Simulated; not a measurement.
Results of a calculation; reference values are marked as such.
Coulomb parameter of the 6d shell of neutral meitnerium in the model configuration [Rn] 5f14 6d6 7s2 7p1, as a second difference U = [E(n + 0.25) + E(n - 0.25) - 2 E(n)] / (0.25)^2 with all orbitals relaxed. "Bare": the charge of the atom changes with n. "Screened": the 7p shell takes up the change at fixed total charge, which measures U(6d,6d) + U(7p,7p) - 2 U(6d,7p). Level of theory: Dirac Kohn-Sham, PBE, spin-unpolarised, spherical densities, finite nucleus; open shells are shared between the two j in proportion to 2j + 1; Fermi nuclear charge, rms radius 6.02 fm (estimated from 0.836 A^(1/3) + 0.57 fm) (a radial shooting solver on a logarithmic mesh with Libxc functionals).

\begin{tabular}{lrr}
case & configuration & E - E(n) (eV) \\ \hline
start & [Rn] 5f14 6d6 7s2 7p1 & 0.000 \\
bare +0.25 & [Rn] 5f14 6d6.25 7s2 7p1 & -1.962 \\
bare -0.25 & [Rn] 5f14 6d5.75 7s2 7p1 & 2.482 \\
screened +0.25 & [Rn] 5f14 6d6.25 7s2 7p0.75 & -1.527 \\
screened -0.25 & [Rn] 5f14 6d5.75 7s2 7p1.25 & 1.634 \\
\end{tabular}

U(bare) = 8.314 eV, U(screened by 7p) = 1.707 eV, against the Slater integral F0(6d,6d) = 12.524 eV with frozen orbitals. The step up makes a negative ion, whose loosely bound charge lowers the bare value.

Run times: 5 timed runs behind this needed 0.32 to 0.34 s of wall time each (median 0.33 s), on one thread (processor not recorded).
